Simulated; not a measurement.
`F[SiH2]C[SiH3]` + `O=CO` → `O=CO[SiH2]F` + `C[SiH3]`  (ligand exchange at the Si–C bond)

Isolated molecules relaxed with PBE0-D4/def2-TZVP; ΔE leaves out vibrations. CBS: MP2 limit from def2 TZ/QZ plus the TZ coupled-cluster correction, frozen cores. This one scheme is used for every species. DFT in def2-TZVPP. HSE06 is defined as in plane-wave codes. Each species was taken in one conformer, which may not be the lowest.

(1) Is it downhill or uphill in electronic energy at CCSD(T)/CBS, and by how much? (An estimate is asked.)

(2) What do these levels give: r2SCAN-D4, PBE0-D4, HSE06-D4, BHLYP-D4, PBE, revPBE, r2SCAN, HSE06, CAM-B3LYP, CCSD(T)/def2-SVP, HF/def2-TZVPP, SCS-MP2/def2-TZVPP? (An estimate is asked.)

Largest T1 diagnostic among the species: 0.016.

## Answers

(1) The program gave: Downhill: ΔE = -83.2 kJ/mol.

(2) Computed: r2SCAN-D4 -80.8, PBE0-D4 -72.6, HSE06-D4 -72.4, BHLYP-D4 -88.5, PBE -70.8, revPBE -70.6, r2SCAN -81.2, HSE06 -73.7, CAM-B3LYP -88.2, CCSD(T)/def2-SVP -78.6, HF/def2-TZVPP -99.1, SCS-MP2/def2-TZVPP -87.9 kJ/mol.

From BLYP to BHLYP (50 % exact exchange), in def2-TZVPP and without D4, ΔE moves by −7.0 kJ/mol. Leaving LDA and LC-ωPBE aside and taking each functional with its dispersion term where it has one, the values, not all of them listed here, spread over 19.0 kJ/mol, from BHLYP-D4 to PBE-D4.

Wall times of runs on species here (5 to 11 atoms): PBE-D4/def2-TZVPP single point (4 runs), 0.75 to 2.4 s each; PBE0-D4/def2-TZVP vibrational analysis (4 runs), 18 s to 1.7 min each. They ran on 2 to 4 threads of various AMD EPYC and Arm Neoverse processors. The hosts were shared, so the times are rough. The program was a development build.
